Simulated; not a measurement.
Gas-phase electronic energies from the program, PBE0-D4/def2-TZVP geometries. CCSD(T)/CBS adds triple-zeta CCSD(T) − MP2 to the extrapolated MP2 energy (def2 sets, frozen cores). For As, Ge outer-core shells are correlated without core-valence functions, which leaves a few kJ/mol of doubt a bond. Scalar relativity is left out up to krypton. One conformer a species, not always the lowest.

`[SiH3]N[CH2][GeH3]` + `C[AsH]C` → `C[As](C)[SiH3]` + `N[CH2][GeH3]`  (ligand exchange at the Si–N bond)

```csv
species,CCSD(T)/CBS(def2) energy (Eh)
`[SiH3]N[CH2][GeH3]`,-2463.35379
`C[AsH]C`,-2315.32263
`C[As](C)[SiH3]`,-2605.61324
`N[CH2][GeH3]`,-2173.05667
```

(1) Work out ΔE.

Largest T1 diagnostic among the species: 0.011.

Answers

(1) ΔE = (-2605.61324) + (-2173.05667) − (-2463.35379) − (-2315.32263) = 0.00651 Eh = +4.1 kcal/mol.

In def2-TZVPP, CCSD(T) changes the Hartree–Fock value by −3.7 kcal/mol (the triples alone add −0.6 kcal/mol) and MP2 changes it by −3.6 kcal/mol. The D4 term adds −0.8 kcal/mol with B3LYP and −0.4 kcal/mol with PBE0; it sums over pairs of atoms, weighted by their polarisabilities, and B3LYP, whose exchange is more repulsive, gets the larger term. Leaving LDA and LC-ωPBE aside and taking each functional with its dispersion term where it has one, the values, not all of them listed here, spread over 4.8 kcal/mol, from PBE-D4 to CAM-B3LYP-D4. LDA lies +1.2 kcal/mol from PBE without D4.

B3LYP here is the variant with VWN-RPA as its local correlation; programs differ in this.

Wall times of runs on species here (10 to 13 atoms): LC-wPBE/def2-TZVPP single point (2 runs), 2.5 to 2.8 s each; CAM-B3LYP-D4/def2-TZVPP single point (4 runs), 3.2 to 5 s each; PBE0-D4/def2-TZVP relaxation (4 runs), 21 to 52 s each; CCSD(T)/def2-TZVPP single point (4 runs), 76 s to 5.3 min each. They ran on 2 to 4 threads of Arm Neoverse V1 or Intel Xeon Platinum 8488C (where recorded). Some hosts were shared with other jobs. The program was a development build.
